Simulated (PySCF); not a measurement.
Species: C6H7OSi (doublet state).
Cartesian coordinates in Å at the GFN2-xTB level; atoms count from 1:
```
atom  x, y, z in Å
C1     0.711   -1.019    2.427
C2     0.589   -0.530    1.336
C3     0.541    0.064    0.054
C4    -0.623    0.271   -0.616
C5    -1.911   -0.082   -0.108
C6    -3.054    0.144   -0.761
O7     1.712    0.439   -0.501
Si8    3.296    0.216   -0.276
H9     0.769   -1.452    3.381
H10   -0.567    0.737   -1.590
H11   -1.927   -0.556    0.865
H12   -3.067    0.615   -1.729
H13   -4.008   -0.134   -0.348
H14    3.838    1.372   -0.956
H15    3.698   -0.076    1.088
```

The hyperfine couplings belong to this conformer and change with its torsions.

As a line formula: `C#C/C(=C\C=C)O[SiH2]` [radical].

Theory: UKS B3LYP, pcH-1 on C H O Si, non-relativistic, mean-field spin-orbit, GIAO in PySCF 2.14.0. Geometry: GFN2-xTB, one conformer, isolated molecule. A GFN2-xTB geometry isn't a minimum of the functional, and hyperfine couplings can be far from their values at a DFT geometry, by a factor of two or more for some ions and for spin on atoms past the first row. The SCF solution wasn't tested for stability.

(1) What is the g tensor, term by term?

(2) What are the electron Larmor frequencies g μB B/h along the three axes at 330 mT?

(3) How much does each term add to the isotropic shift?

(4) At 9.766 GHz, how far is the centre of the isotropic spectrum from where a free electron (g = 2.002319) resonates?

(5) In a frozen sample, at which fields do the three g values resonate at 9.5, 34, 94 and 263 GHz (hyperfine left aside), and which band first spreads them over more than twice a line width of 0.3 mT?

## Answers

(1) 
```
                    Δg (ppm)      1     2     3
relativistic mass correction   -147  -147  -147
            gauge correction     62    19    56
   orbital Zeeman/spin–orbit  -1077   -63  1989
                       total  -1161  -191  1898
```

So g = 2.00116, 2.00213, 2.00422 and g_iso = 2.00250; the tensor is rhombic: the two nearest values differ by 32 % of g3 − g1. 

(2) 9.2429, 9.2474, 9.2570 GHz for g1, g2 and g3, a range of 14.1 MHz.

(3) The orbital-Zeeman/spin–orbit term 283, the mass correction -147 and the gauge correction 46 ppm, for a total of 182 ppm. The orbital-Zeeman/spin–orbit term is the largest in size. The mass correction is the same along every axis, so the anisotropy comes from the other two: their spans along these axes are 44 (gauge) and 3066 ppm (orbital Zeeman/spin–orbit).

(4) B = hν/(g μB) with μB/h = 13.99624 MHz/mT gives 348.48 mT for the free electron and 348.44 mT at g_iso, 0.03 mT lower.

(5) 
| band | GHz | B(g3) mT | B(g2) mT | B(g1) mT | spread mT |
| --- | --- | --- | --- | --- | --- |
| X | 9.5 | 338.66 | 339.02 | 339.18 | 0.52 |
| Q | 34.0 | 1212.06 | 1213.32 | 1213.91 | 1.85 |
| W | 94.0 | 3350.98 | 3354.47 | 3356.10 | 5.12 |
| J | 263.0 | 9375.61 | 9385.39 | 9389.94 | 14.33 |

The spread grows in proportion to the frequency. Q band is the first where it exceeds 0.6 mT.

The Mulliken spin populations are largest on Si8 (+0.85), C4 (+0.08) and C6 (+0.07). Si8 is the only atom above +0.15. The angles at Si8 add up to 336.5°, so it is pyramidal.

The HOMO–LUMO gaps are 3.57 eV among the α and 3.64 eV among the β orbitals.

Cost: the PySCF run behind this (15 atoms in its input) needed 90 s (wall time) on one thread of Arm Neoverse V1, with a peak memory of 1.1 GiB. The host was shared with other jobs, which can slow a run.
